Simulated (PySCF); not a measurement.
The aim was a calculation of F₄Sb (SMILES [F][Sb+]([F])([F])[F]), charge +1, singlet, geometry from GFN2-xTB with M06/STO-3G (PySCF; all electrons, no relativity).

Here is a job for PySCF.
```python
from pyscf import gto, scf, dft

mol = gto.Mole()
mol.atom = '''
Sb    0.00000000    0.00000000    0.00000000
F     1.78716823   -0.30357238   -0.62788667
Ff    -0.08155754    0.81022628    1.73702329
F    -0.73508024    1.12801739   -1.36660234
F    -0.97053045   -1.63467128    0.25746573
'''
mol.basis = 'sto-3g'
mol.charge = 1
mol.verbose = 4
mol.build()

mf = dft.RKS(mol)
mf.xc = 'm06'
mf.kernel()
```

The log (banner, timings and long lists left out):

```
Traceback (most recent call last):
  File "input.py", line 14, in <module>
    mol.build()
  File "site-packages/pyscf/gto/mole.py", line 2558, in build
  File "site-packages/pyscf/gto/mole.py", line 394, in format_atom
  File "site-packages/pyscf/gto/mole.py", line 394, in <listcomp>
  File "site-packages/pyscf/gto/mole.py", line 373, in str2atm
  File "site-packages/pyscf/data/elements.py", line 1218, in _atom_symbol
RuntimeError: Unsupported atom symbol FF
```

Problem. Diagnose this run.

Solution. The element symbol of atom 3 was typed as Ff. The program stops before any SCF cycle: `RuntimeError: Unsupported atom symbol FF`. Mend: type F.
```diff
-Ff    -0.08155754    0.81022628    1.73702329
+    F    -0.08155754    0.81022628    1.73702329
```
The mended run converges to -6646.42274 Eh.
